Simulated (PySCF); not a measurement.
Stepwise substitution at one centre (In SiH3-N(CH3)2). All species are isolated molecules in the gas phase. One relaxed conformer stands for each flexible species; it need not be the lowest. Strings in code marks are SMILES.

The T1 excitation (TDA) from two functionals at the same geometries (B3LYP-D3(BJ)/def2-SVP), both in PySCF: PBE-D3(BJ)/def2-TZVP and M06-2X/def2-TZVP. Excitations are Tamm–Dancoff values on a coarser integration grid. The basis has no diffuse functions, so Rydberg states are missing or too high.

```json
[
 {"species": "0 of 3 SiH3 replaced by N(CH3)2 (`[SiH3][In]([SiH3])[SiH3]`)", "PBE-D3(BJ)/def2-TZVP (eV)": "2.63"},
 {"species": "1 of 3 SiH3 replaced by N(CH3)2", "PBE-D3(BJ)/def2-TZVP (eV)": "2.17"},
 {"species": "2 of 3 SiH3 replaced by N(CH3)2", "PBE-D3(BJ)/def2-TZVP (eV)": "2.49"},
 {"species": "3 of 3 SiH3 replaced by N(CH3)2", "PBE-D3(BJ)/def2-TZVP (eV)": "2.46"}
]
```

### Question
What does M06-2X/def2-TZVP give for each?

### Answer

- 0 of 3 SiH3 replaced by N(CH3)2 (`[SiH3][In]([SiH3])[SiH3]`): 2.73
- 1 of 3 SiH3 replaced by N(CH3)2: 2.95
- 2 of 3 SiH3 replaced by N(CH3)2: 3.33
- 3 of 3 SiH3 replaced by N(CH3)2: 3.35
Over these rows, drawn at random from the members with no instability flagged (it was tested for open shells, ions and some series alone), PBE minus M06-2X: mean -0.65 eV, from -0.88 eV to -0.09 eV.
